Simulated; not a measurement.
Reactions of C$_{2}$H$_{6}$O$_{3}$Si (`O=CO[SiH2]CO`).

Isolated molecules relaxed with PBE0-D4/def2-TZVP; ΔE leaves out vibrations. CCSD(T)/CBS adds triple-zeta CCSD(T) − MP2 to the extrapolated MP2 energy (def2 sets, frozen cores). This one scheme is used for every species. Each species was taken in one conformer, which may not be the lowest.

```csv
reaction,MP2/CBS(def2) (kcal/mol),CCSD(T)/CBS(def2) (kcal/mol)
`O=CO[SiH2]CO` + NH₃ → `N[SiH2]OC=O` + CH₃OH,-18.8,-18.0
`O=CO[SiH2]CO` + `CBCl` → `OC[SiH2]Cl` + `CBOC=O`,-5.6,-5.8
`O=CO[SiH2]CO` + NH₃ → `N[SiH2]CO` + `O=CO`,8.6,8.7
`O=CO[SiH2]CO` + H₂S → `OC[SiH2]S` + `O=CO`,5.0,5.8
`O=CO[SiH2]CO` + H₂ → `C=O` + `OC[SiH2]O`,4.1,3.1
`O=CO[SiH2]CO` + `O[SiH3]` → `OCO[SiH3]` + `O=CO[SiH3]`,11.4,10.3
`O=CO[SiH2]CO` + `CNC` → `CN(C)C=O` + `OC[SiH2]O`,-10.4,-8.9
```

Largest T1 diagnostic: 0.016, for `O=CO`.

Wall times of runs on species here: PBE0-D4/def2-TZVP vibrational analysis (17 runs), 0.15 s to 3.1 min each. They ran on 2 to 4 threads of various AMD EPYC, Arm Neoverse and Intel Xeon processors (where recorded). Some shared hosts; development build.
